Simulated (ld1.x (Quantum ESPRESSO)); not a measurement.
Values are calculated unless marked as measured or tabulated.
Hardness and transferability of assorted potentials

Generated with ld1.x 7.5 (TM, RRKJ, ultrasoft, PAW), atompaw 4.2 or ONCVPSP 4.0.1. The cutoff is in Ry: for ld1.x and atompaw files where the sum of valence levels is converged to 10 mRy in a Bessel basis, for ONCV files where the hardest occupied wave has 1 mHa per electron of residual kinetic energy. The error is the largest all-electron minus pseudo excitation energy over each file’s own four to seven test configurations (ionisations up to +4, promotions, holes and added fractions of an electron), all of which were solved. The labels leave out finer settings (local radius, basis sizes, second energies), which also bear on the numbers. Spin-polarised tests are not counted. The rows are a selection from randomly drawn settings: files with unsolved tests, undetermined cutoffs or missed reference levels are left out.

A true bound ghost makes a file unfit for plane-wave use even where its test errors are small: the radial tests pick states by their node count and pass the ghost by.

| element | potential | cutoff (Ry) | largest error (meV) | bound ghosts |
| --- | --- | --- | --- | --- |
| Mg | TM semilocal, PBE, scalar-relativistic, rc 0.80/0.80/0.70 (spd), local s, core correction yes, reference 2s2 2p6 3s0 3p0 | 230 | +194 | none |
| Ni | TM, BP86, scalar-relativistic, rc 2.15/2.00/1.65 (spd), local p, core correction yes, reference 3d8 4s1.5 4p0.5 | 110 | -473 | s |
| Ga | RRKJ, PBE, scalar-relativistic, rc 1.55/2.45 (sp), local smoothed, core correction no, reference 4s2 4p1 | 15 | +86 | none |
| Nb | TM semilocal, PBE, scalar-relativistic, rc 2.20/1.30/2.40 (spd), local p, core correction yes, reference 4p6 4d4 5s0 5p0 | 70 | -40 | none |
| Rn | TM, PBE, scalar-relativistic, rc 1.55/1.65/1.70 (spd), local smoothed, core correction yes, reference 5d10 6s2 6p6 | 70 | -396 | s, p |
| Cm | TM, LDA (PZ), scalar-relativistic, rc 2.90/3.60/3.80/1.30 (spdf), local p, core correction yes, reference 5f7 6d1 7s1.5 7p0.5 | 140 | -460 | none |

(1) Fill in the row for Se: ultrasoft, BP86, scalar-relativistic, rc 1.60/1.80/1.85 (spd), local smoothed, core correction yes, reference 4s2 4p3.75.

(2) Fill in the row for Al: PAW, PBE, non-relativistic, rc 2.00/2.60/1.95 (spd), local smoothed, core correction yes, reference 3s1 3p0.

Results:

(1) cutoff 15 Ry, largest error -88 meV, bound ghosts: none.

(2) cutoff 6 Ry, largest error -16 meV, bound ghosts: none.

Cost: 8 timed runs behind this took 0.94 to 3.2 s of wall time each (median 1.3 s), on one thread (processor not recorded).
